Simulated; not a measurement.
Results of a calculation; reference values are marked as such.
All-electron atom: Cm4+ in [Rn] 5f6. Level of theory: scalar-relativistic Kohn-Sham, PBE, spin-polarised, spherical densities, point nucleus; open shells are filled with parallel spins first (spin-orbit coupling, left out, can overturn this in heavy ions) (a radial shooting solver on a logarithmic mesh with Libxc functionals).

Unscreened Slater integrals over Kohn-Sham orbitals (cm^-1). They are taken over the spin-up orbitals.

\begin{tabular}{lr}
integral & value \\ \hline
F0(5f,5f) & 174790 \\
F2(5f,5f) & 87871 \\
F4(5f,5f) & 57625 \\
F6(5f,5f) & 42384 \\
F0(5f,6p) & 139690 \\
F2(5f,6p) & 62584 \\
G2(5f,6p) & 40076 \\
G4(5f,6p) & 30042 \\
F0(5f,6s) & 158970 \\
G3(5f,6s) & 50021 \\
F0(5f,5d) & 201470 \\
F2(5f,5d) & 97116 \\
F4(5f,5d) & 62982 \\
G1(5f,5d) & 116220 \\
G3(5f,5d) & 72031 \\
G5(5f,5d) & 51489 \\
F0(6p,6p) & 123860 \\
F2(6p,6p) & 68181 \\
F0(6p,6s) & 134400 \\
G1(6p,6s) & 83894 \\
F0(6p,5d) & 150280 \\
F2(6p,5d) & 51140 \\
G1(6p,5d) & 14850 \\
G3(6p,5d) & 14350 \\
F0(6s,6s) & 149820 \\
F0(6s,5d) & 175710 \\
G2(6s,5d) & 30603 \\
F0(5d,5d) & 245520 \\
F2(5d,5d) & 130160 \\
F4(5d,5d) & 88836 \\
\end{tabular}

Derived for the open shells (J is the average intra-shell exchange parameter used in DFT+U). 5f: F4/F2 = 0.656, F6/F2 = 0.482, J = (286 F2 + 195 F4 + 250 F6)/6435 = 7298 cm^-1.

Run time: the calculation behind this took 0.47 s of wall time on one thread (processor not recorded).
